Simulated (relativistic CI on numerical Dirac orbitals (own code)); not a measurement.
# Line list: Electric-dipole lines, Th44+

Calculated at this level of theory: Dirac-Coulomb-Breit CI, separate exchange-only KLI orbitals for each configuration, model QED (radiative potential, 1s self-energy scaled to tabulated hydrogen-like ionisation energies), unscaled Slater integrals (own radial code, finite nucleus).

CI space (outside the closed core [Ar] 3d10): 4s2 4p6 4d10, 4s2 4p6 4d9 4f, 4s2 4p5 4d10 4f, 4s 4p6 4d10 4f, 4s2 4p6 4d9 5s, 4s2 4p6 4d9 5p, 4s2 4p6 4d9 5d, 4s2 4p5 4d10 5s, 4s2 4p6 4d9 5f, 4s2 4p5 4d10 5p, 4s2 4p6 4d9 5g, 4s2 4p6 4d9 6s, 4s2 4p5 4d10 5d, 4s 4p6 4d10 5s, 4s2 4p6 4d9 6p, 4s2 4p6 4d9 6d, 4s2 4p5 4d10 5f, 4p6 4d10 4f2, 4p6 4d9 4f3, 4p5 4d10 4f3, 4p6 4d9 4f2 5s, 4p6 4d9 4f2 5p, 4p6 4d9 4f2 5d. Double excitations out of closed p, d and f shells are left out; levels of such configurations are missing from the list, as are those of other unlisted configurations, and high levels can miss mixing partners. These lack a partner that the ground configuration has and come out too high: 4s2 4p5 4d10 5s, 4s2 4p6 4d9 5f, 4s2 4p5 4d10 5p, 4s2 4p6 4d9 5g, 4s2 4p6 4d9 6s.

| λ vac (Å) | Lower | Upper | A (s⁻¹) | log gf | S velocity/length |
| --- | --- | --- | --- | --- | --- |
| 10.511 | 4s2 4p6 4d10 1S_0 [1] | 4s2 4p6 4d9 5f 1P°_1 [93] | 3.32e+13 | 0.22 | 0.94 |
| 10.905 | 4s2 4p6 4d10 1S_0 [1] | 4s2 4p6 4d9 5f 1P°_1 [84] | 4.54e+13 | 0.39 | 0.94 |
| 12.810 | 4s2 4p6 4d9 4f 3P°_1 [3] | 4s2 4p6 4d9 5g 3D_2 [101] | 1.60e+13 | 0.29 | 0.94 |
| 12.841 | 4s2 4p6 4d9 4f 3H°_4 [14] | 4s2 4p6 4d9 5g 3I_5 [118] | 3.11e+13 | 0.93 | 0.96 |
| 12.856 | 4s2 4p6 4d9 4f 3D°_2 [5] | 4s2 4p6 4d9 5g 3F_3 [104] | 1.15e+13 | 0.30 | 0.95 |
| 12.862 | 4s2 4p6 4d9 4f 3H°_5 [4] | 4s2 4p6 4d9 5g 3I_6 [102] | 3.09e+13 | 1.00 | 0.97 |
| 12.879 | 4s2 4p6 4d9 4f 3F°_3 [6] | 4s2 4p6 4d9 5g 3G_4 [106] | 2.01e+13 | 0.65 | 0.96 |
| 12.884 | 4s2 4p6 4d9 4f 3G°_4 [7] | 4s2 4p6 4d9 5g 3H_5 [107] | 2.56e+13 | 0.85 | 0.97 |
| 12.987 | 4s2 4p6 4d9 4f 1D°_2 [9] | 4s2 4p6 4d9 5g 1F_3 [105] | 1.63e+13 | 0.46 | 0.95 |
| 13.005 | 4s2 4p6 4d9 4f 3H°_6 [8] | 4s2 4p6 4d9 5g 3I_7 [103] | 3.17e+13 | 1.08 | 0.96 |
| 13.021 | 4s2 4p6 4d9 4f 3H°_5 [18] | 4s2 4p6 4d9 5g 3I_6 [120] | 3.16e+13 | 1.02 | 0.96 |
| 13.035 | 4s2 4p6 4d9 4f 3F°_4 [10] | 4s2 4p6 4d9 5g 3G_5 [108] | 2.66e+13 | 0.87 | 0.96 |
| 13.044 | 4s2 4p6 4d9 4f 3G°_4 [20] | 4s2 4p6 4d9 5g 3H_5 [124] | 2.90e+13 | 0.91 | 0.96 |
| 13.057 | 4s2 4p6 4d9 4f 3G°_5 [11] | 4s2 4p6 4d9 5g 3H_6 [109] | 2.83e+13 | 0.97 | 0.97 |
| 13.064 | 4s2 4p6 4d9 4f 3D°_3 [12] | 4s2 4p6 4d9 5g 1G_4 [110] | 2.40e+13 | 0.74 | 0.97 |
| 24.886 | 4s2 4p6 4d9 4f 3H°_5 [18] | 4s2 4p5 4d10 4f 3G_4 [41] | 5.23e+12 | 0.64 | 0.91 |
| 24.914 | 4s2 4p6 4d9 4f 3H°_4 [14] | 4s2 4p5 4d10 4f 3G_3 [36] | 5.42e+12 | 0.55 | 0.91 |
| 32.953 | 4s2 4p6 4d10 1S_0 [1] | 4s2 4p6 4d9 4f 1P°_1 [21] | 8.88e+12 | 0.64 | 0.68 |
| 40.933 | 4s2 4p6 4d9 4f 3H°_5 [4] | 4s2 4p5 4d10 4f 3G_4 [24] | 1.57e+12 | 0.55 | 0.86 |
| 40.983 | 4s2 4p6 4d9 4f 3H°_6 [8] | 4s2 4p5 4d10 4f 3G_5 [26] | 1.52e+12 | 0.62 | 0.86 |

Terms are leading LS components. Brackets give the number of a level in order of energy, since labels repeat. The list gives strong lines, with weight on those to low levels, among the lowest 400 of 2658 levels, so that lines to higher ones, which can be the strongest, are missing. Levels whose partners in the same complex of configurations lie outside the list can be far off, and so can their lines. Rates are taken at the computed energies, electric ones in the length gauge. A velocity-to-length ratio far from 1 marks an uncertain rate.

At this charge energies of transitions that change n are usually good to better than 1 %, and those within a shell (Δn = 0) to a few per cent.

LS names give the leading component of a level, which can be under half, so a name can repeat, a term be missing and a line seem to break the LS rules.

Timing: the run behind this needed 4 s on one thread of Arm Neoverse V1. The host was shared with other jobs, which can slow a run.
